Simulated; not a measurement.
The numbers below are computed, except where a source is named.
All-electron atom: No in [Rn] 5f14 7s1.5 7p0.5 (fractional occupations, a model configuration). Code: a radial shooting solver on a logarithmic mesh with Libxc functionals. Model: Dirac Kohn-Sham, PBE, spin-unpolarised, spherical densities, point nucleus; open shells fill j = l - 1/2 first.

Normalised radial functions P(r) = r R(r) (large component), r in bohr:

r           7p1/2
0.002269   0.0084
0.003201   0.0114
0.004516   0.0155
0.006319   0.0209
0.008913   0.0278
0.01247    0.0349
0.01759    0.0398
0.02462    0.0373
0.03473    0.0203
0.0486    -0.0124
0.06855   -0.0477
0.09592   -0.0486
0.1353     0.0091
0.1893     0.0721
0.2671     0.0365
0.3767    -0.0808
0.5272    -0.0877
0.7436     0.0725
1.041      0.1804
1.468      0.0785
2.054     -0.1576
2.897     -0.3796
4.054     -0.4731
5.719     -0.4037
8.003     -0.2425
11.29     -0.0941
15.8      -0.0215
22.28     -0.0023

7p1/2: eigenvalue -1.613 eV, 5 radial nodes at r = 0.0434, 0.130, 0.298, 0.649, 1.66 bohr, <r> = 5.23 bohr, 90 % of the charge inside 8.05 bohr.

Timing: the calculation behind this took 0.31 s of wall time on one thread (processor not recorded).
